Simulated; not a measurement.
Input:

Input:
```yaml
crystal:
  periodic: [false, false, false]
  atoms:
    - {symbol: Nb, position_ang: [-0.00000000, -0.00000000, -0.33977261]}
    - {symbol: F, position_ang: [0.00000000, 0.00000000, 1.54785298]}
basis:
  gaussian:
    orbitals: def2-TZVPD
hamiltonian:
  xc: {name: BHLYP}
magnetization: {spin_polarized: true, initial_magnetization: 4}
output: {forces: true}
```

Problem. What final total energy does it print?

Solution. -156.67610 Eh (BHLYP/def2-TZVPD). The basis has 80 functions.

The spin state was set by rule; other spins were not relaxed.
